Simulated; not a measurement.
Species: HAlCl, SMILES `[AlH-][Cl]` (charge -1, multiplicity 3).

Give a relaxed geometry from PBE0-D3(BJ)/def2-TZVPD.

Several could match; the one computed here: the end point of this relaxation (other conformers can exist; outside a Z-matrix the atoms follow the SMILES, hydrogens last).
Cartesian coordinates (Å) in one orientation:
```xyz
3

Al    -0.281     0.667     0.000
Cl     1.758    -0.243     0.000
H     -1.477    -0.424     0.000
```
